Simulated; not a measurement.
Reactions of CH$_{6}$O$_{2}$Si$_{2}$ (`O=C([SiH3])O[SiH3]`).

Gas-phase electronic energies from the program, PBE0-D4/def2-TZVP geometries. CCSD(T)/CBS is the MP2 limit (def2-TZVPP, def2-QZVPP) plus CCSD(T) − MP2 in def2-TZVPP, frozen cores. This one scheme is used for every species, atoms too. DFT in def2-TZVPP. Open shells (•) are unrestricted, without spin–orbit coupling. Spin–orbit coupling would lower the free atoms: a little for C, O, Si. Elements past krypton have def2 core potentials. For Se, Te outer-core shells are correlated without core-valence functions, so the limit isn't a true one: a few kJ/mol of doubt a bond, and 10 to 20 or more in all where bonds break to atoms. Scalar relativity is left out up to krypton. Each species was taken in one conformer, which may not be the lowest.

| reaction | CCSD(T)/CBS(def2) (kJ/mol) |
| --- | --- |
| `O=C([SiH3])O[SiH3]` + `OCO` → `O=C([SiH3])OCO` + silanol | ? |
| `O=C([SiH3])O[SiH3]` → `C1O[SiH2]O[SiH2]1` | -250 |
| `O=C([SiH3])O[SiH3]` + `[AlH3]` → `O=[C]([AlH2])O[SiH3]` + SiH₄ | ? |
| `O=C([SiH3])O[SiH3]` + `N=C[SeH]` → `[SiH3]/N=C\[SeH]` + `O=CO[SiH3]` | -60 |
| `O=C([SiH3])O[SiH3]` + `FB[SiH2]S` → `FB[SiH2][SiH3]` + `O=C(S)O[SiH3]` | 55 |
| `O=C([SiH3])O[SiH3]` → `O=CO[SiH3]` + `[SiH2]` | 221 |
| `O=C([SiH3])O[SiH3]` + `[CH3][Al]([F])[CH2]O` → `[CH3][Al]([F])[CH2][SiH3]` + `O=C(O)O[SiH3]` | -154 |
| `O=C([SiH3])O[SiH3]` + `OC[TeH]` → `[SiH3]OC[TeH]` + `O=CO[SiH3]` | ? |
| `O=C([SiH3])O[SiH3]` → C• + 6 H• + 2 O• + 2 Si• | 3925 |
| `O=C([SiH3])O[SiH3]` → `O=CO[SiH2][SiH3]` | -14 |

Task: Fill in the missing values. (Best estimate.)

Result: the program gave: `O=C([SiH3])O[SiH3]` + `OCO` → `O=C([SiH3])OCO` + silanol: -13.0 kJ/mol; `O=C([SiH3])O[SiH3]` + `[AlH3]` → `O=[C]([AlH2])O[SiH3]` + SiH₄: -13.0 kJ/mol; `O=C([SiH3])O[SiH3]` + `OC[TeH]` → `[SiH3]OC[TeH]` + `O=CO[SiH3]`: -100.0 kJ/mol.

Largest T1 diagnostic: 0.016, for `O=[C]([AlH2])O[SiH3]`.

Wall-clock times of runs on species here (3 to 13 atoms): PBE0-D4/def2-TZVPP single point (21 runs), 0.25 to 6.5 s each; MP2/def2-QZVPP single point (17 runs), 4.3 to 47 s each; PBE0-D4/def2-TZVP relaxation (21 runs), 1.1 s to 5.7 min each; CCSD(T)/def2-TZVPP single point (21 runs), 0.35 s to 6.9 min each. They ran on 2 to 4 threads of various AMD EPYC, Arm Neoverse and Intel Xeon processors (where recorded). Some hosts were shared, and the program was a development build.
